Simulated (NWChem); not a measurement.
```tsv
	SMILES	formula	geometry optimised at
A	[BeH][F]	BeHF	PBE-D3(BJ)/def2-SVP
B	[CH](=C)[GeH2][Cl]	C2H5ClGe	PBE0/def2-SVP
C	[NH2][SnH3]	SnNH5	PBE0/def2-SVP
D	[CH3][Al]([OH])[O]C	C2H7AlO2	PBE0/def2-SVP
```

Task: Rank by dipole moment, lowest first, as NWChem gives it at PBE0/def2-SVP; def2 core potentials past Kr. Flexible species stand in one conformer each, which need not be the lowest.

Result: A (0.83 D), C (1.21 D), D (1.47 D), B (2.16 D)
